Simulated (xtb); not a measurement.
xtb was given this input:
```
$ xtb mol.xyz --gfn 1 --uhf 1 --json

# file mol.xyz
17

C      2.91742590    -0.17673223     0.31672927
C      1.42943026    -0.08869902     0.16920062
C      0.80206715    -0.24088714    -1.06956699
C     -0.57238860    -0.14711991    -1.18853431
C     -1.38289773     0.10145606    -0.08961078
C     -2.87338756     0.18291683    -0.22275864
C     -0.76540901     0.25573044     1.15673240
C      0.58853417     0.15451996     1.22260028
H      3.37915226    -0.51513385    -0.60763733
H      3.17866171    -0.86730227     1.11669960
H      3.32692235     0.80022219     0.57312665
H      1.40921459    -0.43478628    -1.94365835
H     -1.02814033    -0.27008641    -2.16142229
H     -3.31720484     0.66572598     0.64450429
H     -3.29692110    -0.81842769    -0.31004307
H     -3.14799907     0.74228954    -1.11539295
H     -1.36393282     0.45038901     2.03507240
```

Question: Estimate the total energy that GFN1-xTB run with xtb returns for this input.

Answer: -21.6664 Eh

Question: Estimate the dipole moment that GFN1-xTB returns for this input.

Answer: 1.00 D

Question: What are the computed Mulliken partial charges in atom order (GFN1-xTB)?

Answer: C1 -0.09, C2 0.02, C3 -0.03, C4 -0.05, C5 0.02, C6 -0.09, C7 -0.03, C8 -0.08, H9 0.03, H10 0.04, H11 0.04, H12 0.03, H13 0.03, H14 0.04, H15 0.04, H16 0.04, H17 0.03
